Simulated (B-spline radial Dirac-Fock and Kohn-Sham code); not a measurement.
**Auger parameter of seaborgium: the N7 level and its strongest N7-OO line**

These are calculated numbers from an atomic code on a B-spline grid; the model is multi-electron Dirac-Fock with separately optimised hole states, Breit and Lamb-shift corrections added in first order. The modified Auger parameter α′ is the binding energy plus the kinetic energy of the Auger electron; it does not depend on the energy zero. For free ions it tends to fall with charge, since less charge screens the final holes.

```csv
species,configuration,binding 4f7/2 (eV),Auger line,kinetic (eV),α′ (eV)
Sg,[Rn] 5f14 6d3 7s2 7p1,772.0,O4O5 J=4,316.0,1088.0
Sg⁺,[Rn] 5f14 6d3 7s2,778.7,O4O5 J=4,308.1,1086.7
Sg²⁺,[Rn] 5f14 6d3 7s1,788.1,O4O5 J=4,297.7,1085.8
Sg³⁺,[Rn] 5f14 6d3,798.3,O4O5 J=4,286.7,1085.0
Sg⁴⁺,[Rn] 5f14 6d2,811.9,O4O5 J=4,272.2,1084.1
Sg⁵⁺,[Rn] 5f14 6d1,826.4,O4O5 J=4,257.1,1083.5
Sg⁶⁺,[Rn] 5f14,841.7,O4O5 J=4,241.3,1083.0
```
